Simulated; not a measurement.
Reactions of trisilane.

Calculated with an electronic-structure code (gas phase, PBE0-D4/def2-TZVP geometries, no zero-point term in ΔE). CCSD(T)/CBS is the MP2 limit (def2-TZVPP, def2-QZVPP) plus CCSD(T) − MP2 in def2-TZVPP, frozen cores. This one scheme is used for every species, atoms too. No spin–orbit coupling; open shells (•) take unrestricted orbitals. For Ge, Sc outer-core shells are correlated without core-valence functions, so the limit isn't a true one: a few kJ/mol of doubt a bond, and 10 to 20 or more in all where bonds break to atoms. Scalar relativity is left out up to krypton. One conformer a species, not always the lowest.

(1) Order these by ΔE at CCSD(T)/CBS, lowest first. (An estimate is asked.)
A. `[SiH3][SiH2][SiH3]` + `C[CH2][GeH]([F])[Cl]` → `C[CH2][GeH]([SiH3])[Cl]` + `F[SiH2][SiH3]`
B. `[SiH3][SiH2][SiH3]` + `NB(N)O` → `NB(N)O[SiH3]` + `[SiH3][SiH3]`
C. `[SiH3][SiH2][SiH3]` + H• → `[SiH3][SiH][SiH3]`• + H₂
D. `[SiH3][SiH2][SiH3]` + CH₃SH → `CS[SiH2][SiH3]` + SiH₄
E. `[SiH3][SiH2][SiH3]` + `[OH][Sc]([Cl])[Cl]` → `[SiH3][O][Sc]([Cl])[Cl]` + `[SiH3][SiH3]`

Largest T1 diagnostic: 0.015, for `[SiH3][SiH][SiH3]`•.

## Answers

(1) E (-102.1 kJ/mol), B (-87.2 kJ/mol), C (-79.0 kJ/mol), A (-61.0 kJ/mol), D (-49.7 kJ/mol).

Wall-clock times of runs on species here (2 to 14 atoms): PBE0-D4/def2-TZVPP single point (14 runs), 0.05 to 14 s each; PBE0-D4/def2-TZVP vibrational analysis (11 runs), 0.15 s to 2.9 min each. They ran on 2 to 4 threads of various AMD EPYC, Arm Neoverse and Intel Xeon processors (where recorded). Some hosts were shared, and the program was a development build.
